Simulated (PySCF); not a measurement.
## Computed vibrations of [Y(NCS)2]+

[Y(NCS)2]+ (singlet). PySCF 2.14.0, RKS PBE0, Y def2-SVP with ECP28, N def2-SVP, C def2-SVP, S def2-SVP; non-relativistic Hamiltonian with scalar-relativistic core potentials where named; density fitting; no spin-orbit coupling. Central differences of gradients.

```xyz
7

Y     0.0000    0.0000   -1.2996
N     1.7135    0.0000   -0.1637
C     2.6371    0.0000    0.6352
S     3.8224    0.0000    1.6402
N    -1.7135    0.0000   -0.1637
C    -2.6371    0.0000    0.6352
S    -3.8224    0.0000    1.6402
```

Run from Python with OMP_NUM_THREADS=2. Where DIIS fails, smearing, a level shift and second-order steps follow.
It took 2.3 min on 2 threads of Arm Neoverse V1 (shared host).

Task: What are the harmonic wavenumbers and infrared intensities?

Result: Modes are labelled in C2v; negative numbers are unstable modes, those under 60 cm⁻¹ near the noise; a finer grid moves soft modes by up to 10 cm⁻¹.
```tsv
cm⁻¹	km/mol	symmetry
27	0.6	a1
102	5.5	b2
108	0.0	a2
130	47.8	b1
168	22.6	a1
350	35.4	a1
369	258.4	b2
524	21.0	b2
527	15.6	a1
530	0.0	a2
534	26.5	b1
1051	154.6	b2
1057	11.5	a1
2003	3459.8	b2
2054	916.0	a1
```

Task: Is this a minimum?

Result: Yes, within the noise of the softest modes. Ideal gas at 298.15 K and 1 bar: S = 397.9 J/(mol K), Cp = 109.4 J/(mol K), H − H(0 K) = 23.6 kJ/mol (rigid rotor, harmonic modes, spin degeneracy alone; the modes under 60 cm⁻¹ make these uncertain).
